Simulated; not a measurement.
Reactions of `C[O][SnH2][F]`.

Calculated with an electronic-structure code (gas phase, PBE0-D4/def2-TZVP geometries, no zero-point term in ΔE). CBS: MP2 limit from def2 TZ/QZ plus the TZ coupled-cluster correction, frozen cores. This one scheme is used for every species, atoms too. Open shells (•) are unrestricted, without spin–orbit coupling. def2 core potentials past Kr. Bonds to Br, Ga, Se, Sn are less sure, by a few kJ/mol each and by 10 to 20 or more in all where they break to atoms, as the def2 sets lack core-valence functions. Scalar relativity is left out up to krypton. Each species was taken in one conformer, which may not be the lowest.

```csv
reaction,MP2/CBS(def2) (kJ/mol)
`C[O][SnH2][F]` + `CC(O)(F)F` → `COC(C)(F)F` + `[OH][SnH2][F]`,0
`C[O][SnH2][F]` + `C[CH2][Ga]([F])[SH]` → `C[O][SnH2][SH]` + `C[CH2][Ga]([F])[F]`,6
`C[O][SnH2][F]` + H₂ → `C[O][SnH3]` + H–F,52
`C[O][SnH2][F]` + `[OH]`• → `C[O][SnH][F]`• + H₂O,-224
`C[O][SnH2][F]` + H• → `C[O][SnH][F]`• + H₂,-120
`C[O][SnH2][F]` + `CC1(O)[SiH2][Se]1` → `C[O][SnH2][OH]` + `CC1(F)[SiH2][Se]1`,54
`C[O][SnH2][F]` + `[F][AlH][F]` → `[F][SnH3]` + `C[O][Al]([F])[F]`,-92
`C[O][SnH2][F]` + `C[Se][Al]([Cl])[Cl]` → `C[O][SnH2][Se]C` + `[F][Al]([Cl])[Cl]`,-83
`C[O][SnH2][F]` + `N[SiH](F)Br` → `[F][SnH2][Br]` + `CO[SiH](N)F`,-92
`C[O][SnH2][F]` + `C[SiH](N)[SiH2]O` → `C[O][SnH2][NH2]` + `C[SiH](F)[SiH2]O`,-24
```

Task: Give the CCSD(T)/CBS values in the same order. (Best estimate.)

Result: Computed: 0, 8, 48, -200, -131, 51, -92, -79, -94, -23 kJ/mol.

Largest T1 diagnostic: 0.019, for `C[O][SnH][F]`•.

Wall times of runs on species here (2 to 14 atoms): PBE0-D4/def2-TZVP relaxation (28 runs), 0.15 s to 1.7 min each on 2 to 4 threads, plus one NVIDIA H100 GPU for 3 of the runs; PBE0-D4/def2-TZVP vibrational analysis (22 runs), 0.15 s to 11 min each on 2 to 4 threads. They ran on various AMD EPYC, Arm Neoverse and Intel Xeon processors (where recorded). Some hosts and some GPUs were shared with other jobs. The program was a development build.
